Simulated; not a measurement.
Computed with an electronic-structure code on PBE0-D4/def2-TZVP structures; ΔE is electronic, products minus reactants. CCSD(T)/CBS adds triple-zeta CCSD(T) − MP2 to the extrapolated MP2 energy (def2 sets, frozen cores). Functionals use def2-TZVPP. For Mg outer-core shells are correlated without core-valence functions, which leaves a few kJ/mol of doubt a bond. Each species was taken in one conformer, which may not be the lowest.

Consider the cleavage of the Si–B bond: `[SiH3]BB1CC1` + `C[S][Mg][OH]` → `C[S][Mg][O][SiH3]` + `BB1CC1`.

`[SiH3]BB1CC1`:

Cartesian coordinates in Å:
```
Si 0.937 1.918 0.904
B 0.901 -0.095 1.046
B -0.059 -0.784 0.007
C -0.365 -1.283 -1.441
C -1.489 -1.195 -0.469
H 0.053 2.461 -0.165
H 0.505 2.522 2.197
H 2.326 2.380 0.620
H 1.589 -0.600 1.882
H 0.019 -2.262 -1.711
H -0.300 -0.550 -2.239
H -1.896 -2.112 -0.055
H -2.220 -0.400 -0.577
```

`C[S][Mg][OH]`:

Cartesian coordinates in Å:
```
C 0.217 -1.420 1.005
S 0.850 0.276 1.252
Mg 0.038 1.413 -0.553
O -0.642 2.259 -1.938
H 0.581 -2.019 1.840
H -0.872 -1.454 1.013
H 0.590 -1.864 0.082
H -0.764 2.808 -2.700
```

`C[S][Mg][O][SiH3]`:

Cartesian coordinates in Å:
```
C 2.259 -1.949 1.157
S 1.916 -1.805 -0.632
Mg 0.229 -0.278 -0.732
O -1.095 0.922 -0.800
Si -2.289 2.003 -0.871
H 2.593 -1.004 1.586
H 3.066 -2.674 1.264
H 1.396 -2.319 1.710
H -3.487 1.541 -0.110
H -1.870 3.315 -0.294
H -2.718 2.248 -2.279
```

`BB1CC1`:

Z-matrix (Å, degrees):
```
C
B 1 1.556
C 1 1.495 2 61.3
H 1 1.086 2 117.4 3 109.7
H 1 1.086 2 117.3 3 -109.7
B 2 1.597 1 151.2 3 180.0
H 3 1.086 1 118.9 2 107.2
H 3 1.086 1 118.9 2 -107.2
H 6 1.199 2 121.7 1 -90.0
H 6 1.199 2 121.7 1 90.0
```

**Question.** Is it downhill or uphill in electronic energy at CCSD(T)/CBS, and by how much? (Estimate.)

**Answer.** The calculation gave: Downhill: ΔE = -1.28 eV.

**Question.** What do these levels give: PBE-D4, B2PLYP, PBE, r2SCAN, PBE0, MP2/def2-TZVPP, SCS-MP2/def2-TZVPP, CCSD/def2-TZVPP, CCSD(T)/def2-TZVPP, MP2/def2-QZVPP, HF/CBS(def2), CCSD/CBS(def2)? (Best estimate.)

**Answer.** Computed: PBE-D4 -0.97, B2PLYP -1.31, PBE -1.00, r2SCAN -1.17, PBE0 -1.11, MP2/def2-TZVPP -1.32, SCS-MP2/def2-TZVPP -1.39, CCSD/def2-TZVPP -1.32, CCSD(T)/def2-TZVPP -1.27, MP2/def2-QZVPP -1.34, HF/CBS(def2) -1.65, CCSD/CBS(def2) -1.33 eV.

Largest T1 diagnostic among the species: 0.016.

From PBE to PBE0 (25 % exact exchange), in def2-TZVPP and without D4, ΔE moves by −0.11 eV. The D4 term adds +0.04 eV with B3LYP and +0.02 eV with PBE0; it sums over pairs of atoms, weighted by their polarisabilities, and B3LYP, whose exchange is more repulsive, gets the larger term.

B3LYP here is the variant with VWN-RPA as its local correlation; programs differ in this.

Wall times of runs on species here (8 to 13 atoms): PBE-D4/def2-TZVPP single point (4 runs), 2.4 to 4.2 s each on 2 to 4 threads; PBE0-D4/def2-TZVPP single point (4 runs), 2.3 to 6 s each on 2 to 4 threads; MP2/def2-QZVPP single point (4 runs), 16 to 28 s each on 2 to 4 threads, plus one NVIDIA H100 GPU for one of the runs; PBE0-D4/def2-TZVP relaxation (4 runs), 15 to 61 s each on 2 to 4 threads, plus one NVIDIA H100 GPU for one of the runs; CCSD(T)/def2-TZVPP single point (4 runs), 15 s to 2.7 min each on 2 to 4 threads, plus one NVIDIA H100 GPU for one of the runs; PBE0-D4/def2-TZVP vibrational analysis (3 runs), 80 s to 1.7 min each on 2 threads, plus one NVIDIA H100 GPU for one of the runs. They ran on various AMD EPYC and Arm Neoverse processors (where recorded). Some hosts and some GPUs were shared, and the program was a development build.
